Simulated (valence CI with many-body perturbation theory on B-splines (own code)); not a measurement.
Energy levels of Fm⁵⁰⁺

Computed by relativistic CI+MBPT: four valence electrons over a frozen Dirac-Fock core [Kr] 4d10, a basis of 7 s, 7 p, 7 d, 7 f, 4 g, 2 h functions for each j, with the one-electron correlation potential Σ1 (screened to all orders), the two-electron term Σ2, the three-electron term Σ3, Breit, model QED; selected single and double excitations, second order for the rest, scaled by the run's own slope (own B-spline code, finite nucleus).

The last digits are not significant, and no measured levels were compared; by estimate large intervals hold to a few tenths of a per cent, small ones and those within an open d or f shell to about a per cent. The list stops below the first excitations out of the core.

Levels 46 to 90 of 107, with energies above the lowest level, (4f5/2^4) J=4. "Leading %" is the weight of the configuration and term that name the level; weights of strongly mixed levels are sums over their largest components and can fall short. In the jj column 3d3/2^4 stands for four electrons in 3d with j = 3/2.

```
No.  Configuration  Term   J  E (eV)  Leading %      g              Leading jj
 46            4f4    3H   5  59.429         36  1.098  4f5/2^2 4f7/2^2 (85 %)
 47            4f4    5D   2  59.861         44  1.188  4f5/2^2 4f7/2^2 (91 %)
 48            4f4    3G   4  60.015         53  1.004  4f5/2^2 4f7/2^2 (94 %)
 49            4f4    3G   3  60.198         46  0.960  4f5/2^2 4f7/2^2 (90 %)
 50            4f4    5D   3  60.599         36  1.178  4f5/2^2 4f7/2^2 (89 %)
 51            4f4    1L   8  61.377         52  1.046  4f5/2^2 4f7/2^2 (98 %)
 52            4f4    5D   0  62.079         56         4f5/2^2 4f7/2^2 (94 %)
 53            4f4    3K   7  62.616         58  1.060  4f5/2^2 4f7/2^2 (97 %)
 54            4f4    3H   5  65.399         44  1.031  4f5/2^2 4f7/2^2 (86 %)
 55            4f4    3F   3  65.607         32  1.044  4f5/2^2 4f7/2^2 (89 %)
 56            4f4    1I   6  65.879         44  1.033  4f5/2^2 4f7/2^2 (92 %)
 57            4f4    3K   7  66.365         48  1.056    4f5/2 4f7/2^3 (93 %)
 58            4f4    3G   4  66.619         32  1.042  4f5/2^2 4f7/2^2 (90 %)
 59            4f4    3P   2  67.452         37  1.137  4f5/2^2 4f7/2^2 (87 %)
 60            4f4    5I   8  68.190         45  1.088    4f5/2 4f7/2^3 (91 %)
 61            4f4    3P   1  68.527         50  1.129  4f5/2^2 4f7/2^2 (88 %)
 62            4f4    3G   4  70.817         37  1.018    4f5/2 4f7/2^3 (50 %)
 63            4f4    3F   2  72.110         41  1.143    4f5/2 4f7/2^3 (62 %)
 64            4f4    3H   6  72.900         55  1.136    4f5/2 4f7/2^3 (71 %)
 65            4f4    3L   9  72.975         72  1.076   4f5/2 4f7/2^3 (100 %)
 66            4f4    3I   5  73.463         25  1.094    4f5/2 4f7/2^3 (94 %)
 67            4f4    3D   1  73.562         56  0.725    4f5/2 4f7/2^3 (97 %)
 68            4f4    3F   3  73.903         41  1.184    4f5/2 4f7/2^3 (97 %)
 69            4f4    3H   4  74.092         33  1.041    4f5/2 4f7/2^3 (63 %)
 70            4f4    3F   2  76.015         42  1.105  4f5/2^2 4f7/2^2 (50 %)
 71            4f4    3I   7  76.798         50  1.058    4f5/2 4f7/2^3 (98 %)
 72            4f4    3H   6  77.000         68  1.119  4f5/2^2 4f7/2^2 (56 %)
 73            4f4    3M  10  77.565         53  1.046    4f5/2 4f7/2^3 (96 %)
 74            4f4    3F   4  77.971         27  1.134  4f5/2^2 4f7/2^2 (54 %)
 75            4f4    1G   4  78.604         48  1.050    4f5/2 4f7/2^3 (87 %)
 76            4f4    3H   5  79.804         35  1.116    4f5/2 4f7/2^3 (88 %)
 77            4f4    3G   3  79.904         46  0.923    4f5/2 4f7/2^3 (91 %)
 78            4f4    3H   6  80.246         30  1.052    4f5/2 4f7/2^3 (94 %)
 79            4f4    1D   2  80.670         54  0.969    4f5/2 4f7/2^3 (86 %)
 80            4f4    3G   5  80.868         52  1.092    4f5/2 4f7/2^3 (89 %)
 81            4f4    1I   6  81.580         40  1.071    4f5/2 4f7/2^3 (76 %)
 82            4f4    1G   4  82.683         35  1.058    4f5/2 4f7/2^3 (73 %)
 83            4f4    3F   3  82.835         39  1.141    4f5/2 4f7/2^3 (94 %)
 84            4f4    3K   8  83.880         49  1.053    4f5/2 4f7/2^3 (98 %)
 85            4f4    3I   7  85.726         58  1.081    4f5/2 4f7/2^3 (98 %)
 86            4f4    3P   2  87.573         39  1.201  4f5/2^2 4f7/2^2 (57 %)
 87            4f4    3H   4  88.276         56  0.977    4f5/2 4f7/2^3 (69 %)
 88            4f4    3D   1  89.546         52  0.965    4f5/2 4f7/2^3 (92 %)
 89            4f4    1F   3  89.790         53  1.056    4f5/2 4f7/2^3 (94 %)
 90            4f4    3G   5  89.797         46  1.078    4f5/2 4f7/2^3 (90 %)
```

Where two levels of one J and parity lie close, their mixing, g and order are uncertain.

The calculation behind this took 2.3 min (wall time) on one thread of Intel Xeon at 2.3 GHz. The host was shared, so the time is rough.
